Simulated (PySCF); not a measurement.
# Ni(II): tetrahedral complexes compared

All values are computed with PySCF: state-averaged CASSCF of the d shell with SC-NEVPT2, spin-free X2C, triple-zeta basis on the metal and double-zeta on the ligands, mean-field spin-orbit coupling; DFT geometries.

```json
{"complex": "[Ni(NCO)4]2-", "point group": "C2v", "M–L / Å": "1.96", "L–M–L / °": "104–131", "solvent": "water"}
{"complex": "[NiCl4]2-", "point group": "C2v", "M–L / Å": "2.29", "L–M–L / °": "106–126", "solvent": "water"}
{"complex": "[NiF4]2-", "point group": "C2v", "M–L / Å": "1.91", "L–M–L / °": "102–137", "solvent": "water"}
{"complex": "[Ni(NCSe)4]2-", "point group": "C1", "M–L / Å": "1.95–1.97", "L–M–L / °": "100–127", "solvent": "water"}
{"complex": "[NiI4]2-", "point group": "Cs", "M–L / Å": "2.63", "L–M–L / °": "106–122", "solvent": "water"}
{"complex": "[Ni(OH)4]2-", "point group": "C1", "M–L / Å": "1.96–1.99", "L–M–L / °": "94–140", "solvent": "water"}
```

What are the ground states and moments?


```
      complex  shell  ground state (NEVPT2)  total orbital splitting (CASSCF fit) / cm⁻¹  μeff(300 K) / μB
 [Ni(NCO)4]2-     d8         3B2 (from 3T1)                                         5710              3.73
    [NiCl4]2-     d8         3B2 (from 3T1)                                         3496              4.10
     [NiF4]2-     d8         3B2 (from 3T1)                                         6410              3.83
[Ni(NCSe)4]2-     d8               3T1-like                                         5399              3.75
     [NiI4]2-     d8        3A'' (from 3T1)                                         2167              4.29
  [Ni(OH)4]2-     d8               3T1-like                                         7788              3.70
```

In [Ni(NCO)4]2-, [NiCl4]2-, [NiF4]2-, [Ni(NCSe)4]2-, [NiI4]2-, [Ni(OH)4]2- the symmetry is lower than cubic, so the total splitting isn't 10Dq alone: it holds the effect of the lower symmetry too.

Cost: 6 timed runs behind this (inputs of 5 to 13 atoms) needed 4.3 to 94 s of wall time each (median 22 s), on one thread of various Arm Neoverse and Intel Xeon processors. The hosts were shared with other jobs, which can slow a run.
